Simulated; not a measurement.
```yaml
crystal:
  periodic: [false, false, false]
  atoms:
    - {symbol: C, position_ang: [-0.019934, -2.782240, -1.700994]}
    - {symbol: B, position_ang: [-0.615477, -0.403952, 0.719633]}
    - {symbol: O, position_ang: [-2.369940, -0.913747, 3.076565]}
    - {symbol: C, position_ang: [0.721813, 2.844705, 0.728389]}
    - {symbol: N, position_ang: [0.166632, 4.738919, 2.707235]}
    - {symbol: S, position_ang: [3.116487, 4.012382, -2.108912]}
    - {symbol: H, position_ang: [-1.157229, -4.864726, -1.309632]}
    - {symbol: H, position_ang: [2.336106, -3.260098, -1.866685]}
    - {symbol: H, position_ang: [-0.694514, -1.979464, -3.870469]}
    - {symbol: H, position_ang: [-3.205640, -2.852987, 3.118905]}
    - {symbol: H, position_ang: [-1.224875, 3.843768, 4.224815]}
    - {symbol: H, position_ang: [3.115531, 1.495777, -3.644053]}
basis:
  gaussian: {orbitals: def2-SVPD}
hamiltonian: {xc: {name: wB97}}
output: {forces: true}
```

```sh
$ dft run in.yaml --threads 4 --pin off --events-out ev --progress --plain --max-ram 10444MiB
```

Shortened log:

```
Functional definition: wB97
1511 factors; their error is unknown
736 factors; integrals over basis functions are off by at most 7.5e-5 eV
mean field evaluation 1: about -17086.1805 eV, gradient 1.2e2 eV
mean field evaluation 2: about -16210.3803 eV, gradient 3.4e2 eV
mean field evaluation 4: about -16773.1967 eV, gradient 2.2e2 eV
mean field evaluation 8: about -17148.0532 eV, gradient 5.2e0 eV
mean field evaluation 16: about -17150.1509 eV, gradient 1.1e0 eV
mean field evaluation 32: about -17150.1941 eV, gradient 1.4e-2 eV
mean field evaluation 64: about -17150.1940 eV, gradient 1.3e-3 eV
mean field -17150.19415688 eV, -630.2580104464 hartree, gradient 6.0e-6 eV, S^2 0.000000; 6 other end points of the search recorded, 0 dependent functions left out
reference -17150.19413427 eV, -630.2580096153 hartree; 27, 27 occupied and 151, 151 virtual orbitals, 1511 factors
Total energy: -17150.19413427 eV, -630.2580096153 hartree
Atom 0 at    -0.019934    -2.782240    -1.700994 Å, force     0.443866    -2.068332    -1.980282 eV/Å
Atom 1 at    -0.615477    -0.403952     0.719633 Å, force    -1.226673    -0.510577     1.546807 eV/Å
Atom 2 at    -2.369940    -0.913747     3.076565 Å, force    -0.184823    -2.795544    -1.498027 eV/Å
Atom 3 at     0.721813     2.844705     0.728389 Å, force    -0.351510     0.475583     0.813648 eV/Å
Atom 4 at     0.166632     4.738919     2.707235 Å, force    -1.727822    -1.741151     1.496852 eV/Å
Atom 5 at     3.116487     4.012382    -2.108912 Å, force    -0.155679    -1.007566    -0.398050 eV/Å
Atom 6 at    -1.157229    -4.864726    -1.309632 Å, force     1.276424     2.423818    -0.383739 eV/Å
Atom 7 at     2.336106    -3.260098    -1.866685 Å, force    -2.250136     0.583574     0.268707 eV/Å
Atom 8 at    -0.694514    -1.979464    -3.870469 Å, force     0.618899    -0.625417     2.160871 eV/Å
Atom 9 at    -3.205640    -2.852987     3.118905 Å, force     1.553540     3.350172    -0.240905 eV/Å
Atom 10 at    -1.224875     3.843768     4.224815 Å, force     2.096146     1.177274    -2.383542 eV/Å
Atom 11 at     3.115531     1.495777    -3.644053 Å, force    -0.092233     0.738165     0.597660 eV/Å
Dipole moment:     0.482779    -0.954932    -1.307782 e Å
```

Q: What is wrong with this run?

A: The geometry is stretched to more than twice its size. Self-consistency was reached. The result belongs to that input, not to the molecule as meant.
